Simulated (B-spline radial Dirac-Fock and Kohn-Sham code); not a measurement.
# Successive ionisation energies of astatine: Dirac-Fock against NIST

Method: Dirac-Fock (average of configuration) total-energy differences with a finite nucleus, the Breit interaction including its frequency dependence, and self-energy and vacuum-polarisation corrections. Computed with a B-spline atomic structure program. Each value is the difference of the configuration-average energies of two neighbouring ions in their tabulated ground configurations. Electron correlation is not included. NIST's values refer to the lowest levels; many for high charge states are themselves semi-empirical or theoretical. Where a p, d or f shell is open in either ion the computed value averages over both j values and all terms, while the table refers to the lowest levels; that difference holds spin-orbit splitting (largest in heavy or highly charged ions), term energies where several electrons share open shells, and correlation, and it can reach 10 % or more.

| ion | configuration | computed (eV) | NIST (eV) | kind | NIST − computed (eV) |
| --- | --- | --- | --- | --- | --- |
| At²⁵⁺ | [Kr] 4d10 4f14 | 842.8 | 790 ± 40 | theoretical | -52.83 |
| At²⁶⁺ | [Kr] 4d10 4f13 | 896.2 | 860 ± 40 | theoretical | -36.21 |
| At²⁷⁺ | [Kr] 4d10 4f12 | 950.7 | 920 ± 50 | theoretical | -30.74 |
| At²⁸⁺ | [Kr] 4d10 4f11 | 1006.4 | 990 ± 50 | theoretical | -16.39 |
| At²⁹⁺ | [Kr] 4d10 4f10 | 1063.2 | 1050 ± 50 | theoretical | -13.17 |
| At³⁰⁺ | [Kr] 4d10 4f9 | 1121.1 | 1120 ± 60 | theoretical | -1.06 |
| At³¹⁺ | [Kr] 4d10 4f8 | 1180.0 | 1180 ± 60 | theoretical | -0.04 |
| At³²⁺ | [Kr] 4d10 4f7 | 1240.1 | 1250 ± 60 | theoretical | +9.89 |
| At³³⁺ | [Kr] 4d10 4f6 | 1301.3 | 1320 ± 70 | theoretical | +18.75 |
| At³⁴⁺ | [Kr] 4d10 4f5 | 1363.5 | 1380 ± 70 | theoretical | +16.53 |
| At³⁵⁺ | [Kr] 4d10 4f4 | 1426.8 | 1450 ± 70 | theoretical | +23.24 |
| At³⁶⁺ | [Kr] 4d10 4f3 | 1491.1 | 1510 ± 70 | theoretical | +18.90 |
| At³⁷⁺ | [Kr] 4d10 4f2 | 1556.5 | 1590 ± 70 | theoretical | +33.51 |
| At³⁸⁺ | [Kr] 4d10 4f1 | 1622.9 | 1650 ± 90 | theoretical | +27.08 |
| At³⁹⁺ | [Kr] 4d10 | 1962.1 | 1948 ± 4 | theoretical | -14.11 |

Q: Where in this range is the largest relative jump, and why?

A: From At³⁸⁺ (1622.9 eV) to At³⁹⁺ (1962.1 eV), a factor of 1.21. The configuration goes from [Kr] 4d10 4f1 to [Kr] 4d10, so the next electron comes out of a deeper subshell.
